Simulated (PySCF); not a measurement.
## PBE0 beside CCSD(T) along the halogens: bonds to Rb

PBE0 and CCSD(T) in PySCF with def2-SVP on every atom (core potentials on Rb, I, At), for the lowest determinant that a PBE0 search found; no spin–orbit coupling.

```tsv
molecule	state (unpaired electrons)	PBE0 Re (Å)	PBE0 ωe (cm⁻¹)	PBE0 De (eV)	CCSD(T) Re (Å)	CCSD(T) ωe (cm⁻¹)	CCSD(T) De (eV)
RbF	singlet (closed shell)	2.300	398	4.33	2.322	399	3.95
RbCl	singlet (closed shell)	2.815	244	4.11	2.832	248	3.59
RbBr	singlet (closed shell)	2.990	173	3.83	3.013	175	3.47
RbI	singlet (closed shell)	3.229	137	3.38	3.260	137	3.04
RbAt	singlet (closed shell)	3.315	120	3.13	?	?	?
```

Task: Estimate the CCSD(T) values of RbAt by adding the mean shift from PBE0 to CCSD(T) of the other rows, and compare with the calculation.

Result: The mean shifts are +2.3 pm, +2 cm⁻¹ and -0.40 eV, which give 3.338 Å, 122 cm⁻¹ and 2.73 eV. CCSD(T)/def2-SVP gives Re = 3.351 Å, ωe = 120 cm⁻¹, De = 2.87 eV.

Task: What are the mean differences of PBE0 from CCSD(T) over the whole series?

Result: Re -2.6 pm, ωe -1 cm⁻¹, De +0.37 eV.

In a basis of this size CCSD(T) is itself not converged; it tends to give bonds that are too long and too weak.

Correlated steps freeze the inner cores (1 to 9 orbitals); shallow outer-core shells are correlated. Correlated levels converge slowly with the basis: in double zeta they bind strong bonds too weakly, by up to about 1 eV, and carry superposition errors of some tenths. These are scalar-relativistic numbers at best; spin–orbit coupling would shift them, the dissociation energy most. Where the molecule has an RHF reference, its open-shell atoms are computed with UHF.
